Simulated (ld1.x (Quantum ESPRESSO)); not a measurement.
Building the TM potential for Pt (Z = 78) (PBEsol, scalar-relativistic).

- Element: Pt (Z = 78)
- Generator: ld1.x (Quantum ESPRESSO) 7.5
- Type: norm-conserving Troullier–Martins (Kleinman–Bylander form)
- Functional: PBEsol
- Relativity: scalar-relativistic
- Frozen core: [Kr] 4d10 4f14
- Valence charge: 18
- Reference configuration: 5s2 5p6 5d9 6s1 6p0
- Partial waves: 5s (bound): rc 1.00 bohr; 5p (bound): rc 1.20 bohr; 5d (bound): rc 1.65 bohr
- Local potential: the d channel
- Core correction: Bessel-smoothed model core, default radius (core density twice the valence density)

Occupied shells without a wave of their own: 6s. They enter only through the test configuration that unscreens the potential, and ld1.x also counts them in the model core charge.

All-electron outer shells of the reference configuration (PBEsol, scalar-relativistic, ld1.x):

```csv
shell,level (eV),outermost node (bohr),outermost maximum (bohr)
4d,-306.68,0.20,0.42
5s,-101.88,0.49,0.87
4f,-70.14,–,0.38
5p,-56.04,0.53,0.98
5d,-6.17,0.57,1.26
6s,-5.70,1.14,2.38
6p,-0.78,1.36,3.60
```

Question: Is a potential produced?

Answer: No. ld1.x (Quantum ESPRESSO) 7.5 stopped with "run_pseudo: Errors in PS-KS equation": the pseudo-atom solver did not find the valence states with the expected number of nodes, which is the usual sign of a ghost state. Before that it printed "Warning: n=2, l=0 expected 1 nodes, found 2".

The run behind this lasted 1.6 s of wall time on one thread (processor not recorded).
